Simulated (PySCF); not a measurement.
selenium dioxide (O2Se), SMILES O=[Se]=O. Atoms are numbered in the order given.

```xyz
3

O      0.0000    -1.3396    -0.5939
Se     0.0000     0.0000     0.2795
O      0.0000     1.3396    -0.5939
```
Charge 0, spin multiplicity 1.

Geometry optimised at PBE0-D3(BJ)/def2-TZVP.

These are M06-2X/def2-TZVPD run with PySCF values and carry that method's errors.

Mulliken values depend strongly on the basis, most of all with diffuse functions as here. ESP charges are fitted to the potential on shells at 1.4 to 2.0 van der Waals radii. Atomic charges (e):

```csv
atom,IAO,meta-Löwdin,Mulliken,ESP fit
O1,___,-0.74,-0.50,-0.37
Se2,___,1.47,1.00,0.74
O3,___,-0.74,-0.50,-0.37
```

Complete the blanks. (An estimate is asked for; the answer gives what the named calculation found.)


- O1, IAO: -0.78
- Se2, IAO: 1.55
- O3, IAO: -0.78
